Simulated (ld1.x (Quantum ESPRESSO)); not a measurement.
Scattering properties, TM potential for Rn (Z = 86)

ld1.x (Quantum ESPRESSO) 7.5 input, shortened:

```
&input
   title='Rn', zed=86., rel=1, dft='PBESOL', iswitch=3,
   config='[Xe] 4f14 5d10 6s2 6p5'
 /
 &inputp
   pseudotype=2, tm=.true., lloc=0,
   nlcc=.true., rcore=0.50
 /
3
6P  2  1   5.00   0.00  1.70  1.70  0.0
5D  3  2  10.00   0.00  1.00  1.00  0.0
6S  1  0   2.00   0.00  1.65  1.65  0.0
 &test
   configts(1)='5d10 6s2 6p5'
 /
```

The phase is arctan(r·u′/u) with u = r·R(r), unwrapped; energies in Ry, scanned from -6 to 5 Ry. A pole is an energy at which the radial function vanishes at the test radius. The pseudo phase is shifted by a multiple of π to meet the all-electron one at the reference energy, and phase errors are pseudo minus all-electron; the curves can meet again beyond the range given. Levels narrower than the energy grid can be missing from the lists of poles.

Q: For each channel, where are the poles, and over which energies does the pseudopotential scatter like the atom?

A:

```csv
channel,radius (bohr),reference energy (Ry),"poles, all-electron","poles, pseudo",unbroken range about the reference energy with phases within 0.05 rad,phase error 1 Ry above the reference energy (rad)
s,1.85,-2.27,2.26,1.85,below 4.0,-0.004
p,1.85,-1.17,none,4.33,below 3.3,-0.024
d,1.85,-4.09,-3.50,-3.48,below 0.1,+0.007
```

Phases in the p channel:

```
E (Ry)  all-electron  pseudo
 -6.00         1.307   1.288
 -5.48         1.286   1.269
 -4.96         1.262   1.246
 -4.44         1.232   1.217
 -3.92         1.194   1.181
 -3.40         1.145   1.133
 -2.88         1.077   1.067
 -2.36         0.980   0.972
 -1.84         0.829   0.825
 -1.32         0.580   0.580
 -0.80         0.172   0.169
 -0.28        -0.351  -0.371
  0.24        -0.775  -0.810
  0.76        -1.036  -1.077
  1.28        -1.194  -1.236
  1.80        -1.296  -1.340
  2.32        -1.366  -1.412
  2.84        -1.418  -1.466
  3.36        -1.458  -1.508
  3.88        -1.490  -1.544
  4.40        -1.516  -1.575
  4.92        -1.539  -1.603
```

The calculation behind this took 2 s (wall time) on one thread (processor not recorded).
